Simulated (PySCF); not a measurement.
NICS in isomers of C6H5Cl.

Definitions: NICS(0) = −σiso at the ring centroid; NICS(1) = −σiso and NICS(1)zz = −σzz at ±1 Å along the ring normal z. Level: GIAO PBE0/pcSseg-1 (PySCF, non-relativistic, gas phase) on the GFN2-xTB geometries, one conformer each. Atom numbers follow the mapped SMILES.

Question: Order these rings by mean NICS(1)zz, lowest (most negative) first (ppm).
A. ring C2–C3–C4–C5 in `[CH2:1]=[C:2]1[CH:3]=[CH:4]/[C:5]1=[CH:6]\[Cl:7]`
B. ring C2–C3–C4–C5–C6 in `[CH2:1]=[C:2]1[CH:3]=[CH:4][CH:5]=[C:6]1[Cl:7]`
C. ring C3–C4–C5–C6–C7 in `[Cl:1][CH:2]=[C:3]1[CH:4]=[CH:5][CH:6]=[CH:7]1`

Answer: C (-2.9), B (-0.6), A (3.3).

| SMILES | ring | NICS(0) | NICS(1) | NICS(1)zz | HOMA | rms pucker (Å) | ring atoms with four or more neighbours |
| --- | --- | --- | --- | --- | --- | --- | --- |
| ClC=C1C=CC=C1 | 5-membered carbocycle; formal bonds 2 double, 3 single | 0.8 | -3.3 | -2.9 | 0.05 | 0.00 | 0 |
| C=C1C=CC=C1Cl | 5-membered carbocycle; formal bonds 2 double, 3 single | 1.0 | -2.6 | -0.6 | -0.03 | 0.00 | 0 |
| C=C1C=C/C1=C\Cl | 4-membered carbocycle; formal bonds 1 double, 3 single | 4.7 | -2.5 | 3.3 | -0.73 | 0.00 | 0 |

NICS(0) gives the same order. The isotropic NICS(1) gives the same order. HOMA uses Krygowski's 1993 parameters. NICS(1) and NICS(1)zz are means over the two faces.

Timing: 3 timed runs behind this (PBE0/pcSseg-1 NMR shielding; inputs of 12 atoms) took 17 to 39 s of wall time each, on one thread of AMD EPYC 7R43 or Arm Neoverse V2 (where recorded). Some hosts were shared, so the times are rough.
